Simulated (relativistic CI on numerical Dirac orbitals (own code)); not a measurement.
Radial Dirac CI calculation of Bh IV.

Command:

```sh
python run_levels.py task.json out
```

Input:

```
atom Bh  Z=107  charge=3  electrons=104
nucleus A=270  rms_radius_fm=5.9733
hamiltonian dirac-coulomb  breit=on  qed=on  c_scale=1
orbitals kli  potential=per-configuration
slater_scale 1
correlation none
mixing on
grid step=0.0125 r_max=64.9
scf mixing=0.4 start=green max_iterations=150 tolerance=2e-08 node_fill=0.05
configurations
  [Rn] 5f14 6d4
end
```

Output:

```
SCF 1: [Rn] 5f14 6d4
 iter      energy (Ha)   residual   last orbital (Ha)
    1    -41680.790837   3.62e+00     -3.14509
    2    -41759.978434   1.47e+00     -1.67839
    3    -41767.010384   4.88e-01     -1.32103
    4    -41767.916318   2.16e-01     -1.32814
    5    -41768.041938   4.23e-02     -1.28227
    6    -41768.037465   2.27e-02     -1.27094
    7    -41768.043151   5.17e-03     -1.27538
    8    -41768.044673   1.26e-03     -1.27750
    9    -41768.044558   6.08e-04     -1.27723
   10    -41768.044441   3.48e-06     -1.27700
   11    -41768.044441   7.42e-07     -1.27700
   12    -41768.044441   3.21e-08     -1.27700
   13    -41768.044441   2.30e-09     -1.27700
orbital energies (Ha): 5d5/2 -8.4130  5f5/2 -2.6354  5f7/2 -2.4876  6s -4.7878  6p1/2 -3.6395  6p3/2 -2.6122  6d3/2 -1.3555  6d5/2 -1.2770
configuration averages (Ha): Dirac-Coulomb, Breit, QED
  6d4                         -41768.044441   66.446722   47.846258
levels: no., configuration, term, J, E (cm-1), weight
   1 6d4                    5D   0                0.0  0.56
   2 6d4                    5D   1             6176.9  0.81
   3 6d4                    5D   2            11047.5  0.88
   4 6d4                    5D   3            14481.0  0.79
   5 6d4                    5D   4            15898.9  0.46
   6 6d4                    5D   0            22082.3  0.42
   7 6d4                    3H   4            23327.0  0.52
   8 6d4                    3G   3            27049.9  0.63
   9 6d4                    3F   2            27994.8  0.61
  10 6d4                    3H   5            28855.2  0.75
  11 6d4                    3P   1            29808.2  0.70
  12 6d4                    3H   6            31232.3  0.66
  13 6d4                    3G   4            34204.5  0.66
  14 6d4                    3D   2            35370.4  0.46
lowest total energy -41653.936424 Ha
end: converged
```

With so few configurations and no correlation, terms lie too far apart (by 10 to 50 % or more near neutrality), their order can be wrong, and levels of other configurations are missing.
